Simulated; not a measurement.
Input (CCSD(T)/aug-cc-pV(D+d)Z):
A basis named .json is the Basis Set Exchange file of that set.

Input:
```yaml
crystal:
  periodic: [false, false, false]
  atoms:
    - {symbol: Si, position_ang: [-0.00516559, 0.00120856, 0.00336678]}
    - {symbol: O, position_ang: [1.38196873, -0.56400275, -0.38810617]}
    - {symbol: F, position_ang: [-0.70509950, -0.24960992, 1.34259802]}
    - {symbol: F, position_ang: [-0.73754981, 0.87443325, -1.01424822]}
    - {symbol: H, position_ang: [2.00041216, -1.12830789, 0.10256634]}
basis:
  gaussian:
    orbitals: aug-cc-pV_D+d_Z.json
total_charge: 1
magnetization: {spin_polarized: false}
correlation: {method: ccsd_t, electrons: outside_noble_gas}
output: {forces: true}
```

End of the output:

```
integrals: 0.17 GiB planned
1068 factors; integrals over basis functions are off by at most 7.5e-4 eV
mean field: 0.38 GiB planned
mean field evaluation 1: about -15316.8947 eV, gradient 6.8e1 eV
mean field evaluation 2: about -15316.9119 eV, gradient 6.8e1 eV
mean field evaluation 4: about -15323.8711 eV, gradient 2.1e0 eV
mean field evaluation 8: about -15323.8926 eV, gradient 2.0e-1 eV
mean field evaluation 16: about -15323.8563 eV, gradient 4.4e-1 eV
mean field -15323.89276372 eV, -563.1426721592 hartree, gradient 5.9e-6 eV, S^2 0.000000; 0 other end points of the search recorded, 0 dependent functions left out
8 core orbitals not correlated
reference -15323.89276372 eV, -563.1426721592 hartree; 12, 12 occupied and 90, 90 virtual orbitals, 1068 factors
densities: 0.79 GiB planned
second order -18.55365153 eV of doubles, -0.00000000 eV of singles
coupled cluster: 0.58 GiB planned
cycle   1  -18.24196761 eV  change    3.1e-1 eV  update   1.1e-1
cycle   2  -18.63976758 eV  change   -4.0e-1 eV  update   3.0e-2
cycle   3  -18.74433518 eV  change   -1.0e-1 eV  update   1.5e-2
cycle   4  -18.73584411 eV  change    8.5e-3 eV  update   2.9e-3
cycle   5  -18.73183069 eV  change    4.0e-3 eV  update   1.1e-3
cycle   6  -18.73259458 eV  change   -7.6e-4 eV  update   3.4e-4
cycle   7  -18.73260875 eV  change   -1.4e-5 eV  update   1.0e-4
cycle   8  -18.73251700 eV  change    9.2e-5 eV  update   4.0e-5
cycle   9  -18.73252422 eV  change   -7.2e-6 eV  update   1.4e-5
cycle  10  -18.73253391 eV  change   -9.7e-6 eV  update   5.3e-6
perturbative correction -0.47422441 eV, -0.0174274255 hartree
the calculation of the forces begins
Total energy: -15343.09952203 eV, -563.8485075084 hartree
Atom 0 at    -0.005166     0.001209     0.003367 Å, force     0.136397    -0.120201     0.099152 eV/Å
Atom 1 at     1.381969    -0.564003    -0.388106 Å, force     0.942582    -0.307663    -0.428758 eV/Å
Atom 2 at    -0.705099    -0.249610     1.342598 Å, force    -0.533458    -0.172340     0.980611 eV/Å
Atom 3 at    -0.737550     0.874433    -1.014248 Å, force    -0.540122     0.643589    -0.749622 eV/Å
Atom 4 at     2.000412    -1.128308     0.102566 Å, force    -0.005399    -0.043385     0.098617 eV/Å
Dipole moment:     0.468564    -0.322038     0.147031 e Å
```

It need not be the lowest isomer of its formula.
